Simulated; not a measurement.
Reactions of CH₇NSeSi, SMILES `NC([SiH3])[SeH]`.

Program: an electronic-structure code. Geometries: PBE0-D4/def2-TZVP. ΔE: electronic, gas phase. CCSD(T)/CBS is the MP2 limit (def2-TZVPP, def2-QZVPP) plus CCSD(T) − MP2 in def2-TZVPP, frozen cores. This one scheme is used for every species. Functionals use def2-TZVPP. def2 core potentials past Kr. For As, Ga, Ge, Se, Sn outer-core shells are correlated without core-valence functions, which leaves a few kJ/mol of doubt a bond. Scalar relativity is left out up to krypton. One conformer a species, not always the lowest. Close contacts that the SMILES don't draw, and that count in the energies: H···Al 1.90 Å in `C[Si]1([SiH3])[BH][AlH]1`.

```csv
reaction,CCSD(T)/CBS(def2) (kcal/mol)
`NC([SiH3])[SeH]` + `[SeH][SnH3]` → `[SeH][SnH2][SeH]` + `NC[SiH3]`,?
`NC([SiH3])[SeH]` + `C[SiH]1[BH][AlH]1` → `C[Si]1([SiH3])[BH][AlH]1` + `NC[SeH]`,-15.5
`NC([SiH3])[SeH]` + `C[O][GaH2]` → `C[O][GaH][SeH]` + `NC[SiH3]`,?
`NC([SiH3])[SeH]` + `[AsH3]` → `NC([SiH3])[AsH2]` + H₂Se,-4.1
`NC([SiH3])[SeH]` + `[CH3][GeH3]` → `[CH3][GeH2][SeH]` + `NC[SiH3]`,-24.8
`NC([SiH3])[SeH]` + H–F → `NC(F)[SiH3]` + H₂Se,?
`NC([SiH3])[SeH]` + `NBCN` → `NBC(N)[SiH3]` + `NC[SeH]`,-3.1
`NC([SiH3])[SeH]` + `C1NCS1` → `[SiH3]N1CSC1` + `NC[SeH]`,-13.4
`NC([SiH3])[SeH]` + `CBCl` → `CB(Cl)[SeH]` + `NC[SiH3]`,-27.8
`NC([SiH3])[SeH]` + `O[SiH2][NH][AlH2]` → `[AlH2][NH][SiH2]O[SiH3]` + `NC[SeH]`,-27.9
```

Q: Fill in the missing values. (An estimate is asked.)

A: Computed: `NC([SiH3])[SeH]` + `[SeH][SnH3]` → `[SeH][SnH2][SeH]` + `NC[SiH3]`: -30.7 kcal/mol; `NC([SiH3])[SeH]` + `C[O][GaH2]` → `C[O][GaH][SeH]` + `NC[SiH3]`: -36.4 kcal/mol; `NC([SiH3])[SeH]` + H–F → `NC(F)[SiH3]` + H₂Se: +4.1 kcal/mol.

Largest T1 diagnostic: 0.016, for `C[Si]1([SiH3])[BH][AlH]1`.

Wall-clock times of runs on species here (2 to 14 atoms): PBE0-D4/def2-TZVPP single point (24 runs), 0.15 to 7 s each; MP2/def2-QZVPP single point (21 runs), 7 to 45 s each; PBE0-D4/def2-TZVP relaxation (24 runs), 0.76 to 94 s each; PBE0-D4/def2-TZVP vibrational analysis (20 runs), 1.2 s to 3 min each. They ran on 2 to 4 threads of various AMD EPYC, Arm Neoverse and Intel Xeon processors (where recorded). Some hosts were shared, and the program was a development build.
